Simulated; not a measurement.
## Which is lower?

The two ends of one reaction step of CH6ClGaO, singlet (PBE0-D4/def2-TZVP).

A:

Ga1  (-0.471, 0.369, 0.465)
O2  (0.766, 1.152, -1.132)
C3  (0.201, -1.452, 0.703)
Cl4  (-2.189, 0.505, -0.938)
H5  (1.026, 2.064, -0.961)
H6  (-0.390, 1.605, 1.427)
H7  (0.082, 1.187, -1.818)
H8  (1.207, -1.449, 1.129)
H9  (-0.453, -2.008, 1.379)
H10  (0.222, -1.974, -0.254)
(Å)

B:

Ga1  (-0.312, -0.065, -0.644)
O2  (0.807, 0.787, -1.734)
C3  (0.246, -1.453, 0.591)
Cl4  (-2.374, 0.529, -0.875)
H5  (0.458, 2.003, 1.098)
H6  (-0.233, 1.941, 1.380)
H7  (0.369, 1.429, -2.299)
H8  (1.333, -1.479, 0.667)
H9  (-0.185, -1.269, 1.576)
H10  (-0.110, -2.423, 0.240)
(Å)

Computed with an electronic-structure code (basis: def2-TZVPP); correlated methods freeze the cores. Filled d shells of the heavier atoms are correlated. The def2 sets are not built for correlating such inner shells, so the correlated values are less sure here. B3LYP uses VWN-RPA correlation.

Problem. Which structure is lower at CCSD(T), and by how much? (Judge from chemistry; the value comes from the calculation.)

Solution. By the calculation: A, by 3.66 kcal/mol (electronic energy, against the other). By their contacts, A is CH₆ClGaO ([CH3][GaH]([OH2])[Cl]) and B is a complex of CH₄ClGaO ([CH3][Ga]([OH])[Cl]) + H₂.

All methods give the same order:

| method | E(B) − E(A) (kcal/mol) |
| --- | --- |
| SPW92 | 8.79 |
| PBE-D4 | 3.35 |
| BLYP-D4 | 0.92 |
| r2SCAN-D4 | 3.69 |
| B97M-V | 5.78 |
| PBE0-D4 | 5.18 |
| B3LYP-D4 | 2.84 |
| r2SCAN0-D4 | 5.15 |
| BHLYP-D4 | 4.71 |
| CAM-B3LYP-D4 | 4.22 |
| wB97X-V | 4.05 |
| wB97M-V | 4.86 |
| B2PLYP | 2.38 |
| PBE-QIDH | 4.92 |
| RPA on PBE | 2.93 |
| HF | 3.93 |
| MP2 | 2.38 |
| CCSD | 4.14 |
| CCSD(T) | 3.66 |

The T1 diagnostic stays at or below 0.013.

Labels in which every atom is bracketed show which atoms are joined, not bond orders.

For scale, one of the runs: CCSD(T)/def2-TZVPP, 236 basis functions, launched by `dft run in.yaml --threads 8 --pin off --events-out ev --progress --plain --max-ram 19148MiB`. The run took 25 s on 8 CPU threads of an Intel Xeon 6975P-C (shared host), with 4.7 GiB of host memory at its peak.
